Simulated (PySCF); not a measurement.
Intended: H3ClSi, triplet, at the geometry of the source list (a higher spin typed on purpose: for a closed-shell molecule this is an excited state), CASSCF(4,5)/STO-3G in PySCF.

The PySCF input:
```python
from pyscf import gto, scf, mcscf
import numpy

mol = gto.M(
    atom='''
Si   -0.13090000   -0.00340000   -0.00720000
Cl    1.87700000    0.05300000    0.07000000
H    -0.51890000   -0.98540000   -1.01310000
H    -0.60640000    1.32800000   -0.36020000
H    -0.62080000   -0.39220000    1.31050000
''',
    basis='sto-3g',
    spin=2,
    verbose=4,
)

mf = scf.ROHF(mol)
mf.kernel()
mc = mcscf.CASSCF(mf, 22, 4)
mc.fix_spin_(ss=2.0)
mc.kernel()
occ = numpy.linalg.eigvalsh(mc.fcisolver.make_rdm1(mc.ci, mc.ncas, mc.nelecas))[::-1]
ss = mc.fcisolver.spin_square(mc.ci, mc.ncas, mc.nelecas)[0]
print('natural occupations', occ.round(4), ' <S^2>', round(ss, 4))
```

It wrote (shortened):

```
DIIS = <class 'pyscf.scf.diis.CDIIS'>
diis_start_cycle = 1
diis_space = 8
diis_damp = 0
SCF conv_tol = 1e-09
SCF conv_tol_grad = None
SCF max_cycles = 50
direct_scf = True
direct_scf_tol = 1e-13
num. doubly occ = 16  num. singly occ = 2
Set gradient conv threshold to 3.16228e-05
init E= -741.378824429759
  HOMO = 0.252252457630817  LUMO = 0.395026948429938  gap/eV = 3.88509
cycle= 1 E= -741.483047916297  delta_E= -0.104  |g|= 0.152  |ddm|=  2.7
  HOMO = 0.267069527532287  LUMO = 0.433460113745981  gap/eV = 4.52772
cycle= 2 E= -741.56185189495  delta_E= -0.0788  |g|= 0.17  |ddm|= 1.09
  HOMO = 0.251609361452208  LUMO = 0.50244591727558  gap/eV = 6.82561
cycle= 3 E= -741.582752824963  delta_E= -0.0209  |g|= 0.0912  |ddm|= 0.31
  HOMO = 0.238531588219302  LUMO = 0.567631256590157  gap/eV = 8.95526
cycle= 4 E= -741.5957503908  delta_E= -0.013  |g|= 0.0141  |ddm|= 0.439
  HOMO = 0.238379929051751  LUMO = 0.570973074491125  gap/eV = 9.05032
cycle= 5 E= -741.595924576442  delta_E= -0.000174  |g|= 0.00599  |ddm|= 0.0544
  HOMO = 0.237632145802406  LUMO = 0.574134682824513  gap/eV = 9.15670
cycle= 6 E= -741.596018764306  delta_E= -9.42e-05  |g|= 0.00129  |ddm|= 0.0393
  HOMO = 0.237576070567369  LUMO = 0.574275886904881  gap/eV = 9.16207
cycle= 7 E= -741.596026274003  delta_E= -7.51e-06  |g|= 0.000613  |ddm|= 0.00906
  HOMO = 0.237597950240645  LUMO = 0.574528026793965  gap/eV = 9.16833
cycle= 8 E= -741.596029513301  delta_E= -3.24e-06  |g|= 0.000384  |ddm|= 0.00585
  HOMO = 0.237600176057381  LUMO = 0.574357395827969  gap/eV = 9.16363
cycle= 9 E= -741.596031663468  delta_E= -2.15e-06  |g|= 0.000159  |ddm|= 0.00799
  HOMO = 0.237589551851649  LUMO = 0.574445473468716  gap/eV = 9.16632
cycle= 10 E= -741.596031846673  delta_E= -1.83e-07  |g|= 3.14e-05  |ddm|= 0.00242
  HOMO = 0.237591669000357  LUMO = 0.574436910571216  gap/eV = 9.16603
cycle= 11 E= -741.596031851302  delta_E= -4.63e-09  |g|= 8.08e-06  |ddm|= 0.000251
  HOMO = 0.237592219096826  LUMO = 0.574434295046246  gap/eV = 9.16594
cycle= 12 E= -741.596031851768  delta_E= -4.67e-10  |g|= 6.29e-06  |ddm|= 8.38e-05
  HOMO = 0.23759228204444  LUMO = 0.574434177166893  gap/eV = 9.16593
Extra cycle  E= -741.596031852042  delta_E= -2.74e-10  |g|= 5.09e-06  |ddm|= 4.18e-05
converged SCF energy = -741.596031852042
Traceback (most recent call last):
  File "input.py", line 21, in <module>
  File "site-packages/pyscf/mcscf/mc1step.py", line 870, in kernel
  File "site-packages/pyscf/mcscf/casci.py", line 878, in check_sanity
AssertionError
```

Task: What went wrong, and how is it mended?

Result: The active space reaches past the basis. The run stops with an error: `AssertionError`. Mend: 5 orbitals.
```diff
 mf.kernel()
-mc = mcscf.CASSCF(mf, 22, 4)
+mc = mcscf.CASSCF(mf, 5, 4)
 mc.fix_spin_(ss=2.0)
```
The mended run converges to -741.61321 Eh.
